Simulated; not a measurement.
Reaction (SMILES): [AsH2] (AsH2) → [AsH2-] (an electron is taken up)

Wanted: adiabatic electron affinity (0 K, with zero-point energies), in eV. Positive where the reaction releases energy. Set-up: non-relativistic; no dispersion term unless named; UHF or UKS for open shells; no spin-orbit coupling; 6-31G* and kin with 6d, 5d where marked. Ab initio and DFT rows: single points at B3LYP-D3(BJ) geometries, with unscaled harmonic terms from B3LYP/6-31G* (LANL2DZ past Ar) at its own minima. Anions need diffuse functions, which STO-3G, LANL2DZ, def2-SVP, cc-pVDZ and Pople sets without + lack.

```json
[
 {"species": "[AsH2] (AsH2)", "coefficient": "+1", "E at PBE/6-31G*, Eh": "-2236.40825", "E at PBE/def2-TZVPD, Eh": "-2236.69436", "zero-point energy, kcal/mol": "7.39"},
 {"species": "[AsH2-]", "coefficient": "-1", "E at PBE/6-31G*, Eh": "-2236.43668", "E at PBE/def2-TZVPD, Eh": "-2236.73002", "zero-point energy, kcal/mol": "6.90"}
]
```

 1 Eh = 27.2114 eV and 1 eV = 23.0605 kcal/mol.

Question: Compute it at each level from the table.

Answer: 
- PBE/6-31G*: the sum of coefficient times E is 0.02843 Eh, or 0.774 eV; the thermal terms add 0.021. Result: 0.79 eV.
- PBE/def2-TZVPD: the sum of coefficient times E is 0.03566 Eh, or 0.970 eV; the thermal terms add 0.021. Result: 0.99 eV.
